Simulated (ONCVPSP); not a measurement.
**francium ONCV: all-electron and pseudo phase curves**

- Element: francium
- Generator: ONCVPSP 4.0.1
- Type: optimised norm-conserving Vanderbilt (ONCV)
- Functional: PBEsol
- Relativity: scalar-relativistic
- Frozen core: [Xe] 4f14 5d10
- Valence charge: 9
- Reference configuration: 6s2 6p6 6d0.5 7s0.5
- Partial waves: 6s+7s: rc 2.75 bohr, ncon 4, nbas 7, qcut 5.8 1/bohr, 3 projectors, debl 1.3 Ha; 6p: rc 4.26 bohr, ncon 5, nbas 10, qcut 3 1/bohr, 2 projectors, debl 1.5 Ha; 6d: rc 4.00 bohr, ncon 4, nbas 7, qcut 2 1/bohr, 1 projector; f scattering state at 0.38 Ha: rc 3.55 bohr, ncon 4, nbas 9, qcut 2.7 1/bohr, 2 projectors, debl 0.5 Ha
- Local potential: polynomial inside 2.20 bohr (lpopt 5, dvloc0 2 Ha)
- Core correction: Teter function, fcfact 2.75, rcfact 1.75

The phase is arctan(r·R′/R) of the radial function R(r), unwrapped; energies in Ha, scanned from -3 to 5 Ha. A pole is an energy at which the radial function vanishes at the test radius. The pseudo phase is shifted by a multiple of π to meet the all-electron one at the reference energy, and phase errors are pseudo minus all-electron; the curves can meet again beyond the range given. Levels narrower than the energy grid can be missing from the lists of poles. Where the grid stepped over a known ghost or core level, its pole and its step of π were put in at the level’s energy.

| channel | radius (bohr) | reference energy (Ha) | poles, all-electron | poles, pseudo | unbroken range about the reference energy with phases within 0.05 rad | phase error 1 Ha above the reference energy (rad) |
| --- | --- | --- | --- | --- | --- | --- |
| s | 2.80 | -0.09 | -0.89, 2.57 | -0.89, 2.57 | below 4.7 | +0.000 |
| p | 4.33 | -0.46 | -0.43, 0.83, 2.75 | -0.43, 0.83, 2.58, 4.17 | below 1.5 | -0.001 |
| d | 4.05 | -0.02 | -2.13, 0.30, 1.87, 4.28 | 0.31, 1.87, 3.54 | -2.1 to 0.8 | +0.102 |
| f | 3.59 | 0.38 | 0.43, 1.72, 4.07 | 0.43, 1.70 | below 2.4 | -0.005 |

Phases in the p channel:

```
E (Ha)  all-electron   pseudo
 -2.98         1.463    1.463
 -2.54         1.453    1.453
 -2.10         1.438    1.438
 -1.66         1.417    1.417
 -1.22         1.381    1.381
 -0.78         1.292    1.292
 -0.34        -1.784   -1.785
  0.10        -3.151   -3.162
  0.54        -4.583   -4.584
  0.98        -4.762   -4.762
  1.42        -5.043   -5.049
  1.86        -7.555   -7.584
  2.30        -7.781   -7.798
  2.74        -7.852   -7.886
  3.18        -7.914   -8.163
  3.62        -8.063  -10.881
  4.06       -10.539  -10.981
  4.50       -10.895  -11.040
  4.94       -10.959  -11.165
```

The ONCVPSP run behind this took 8.7 s on one thread (processor not recorded).
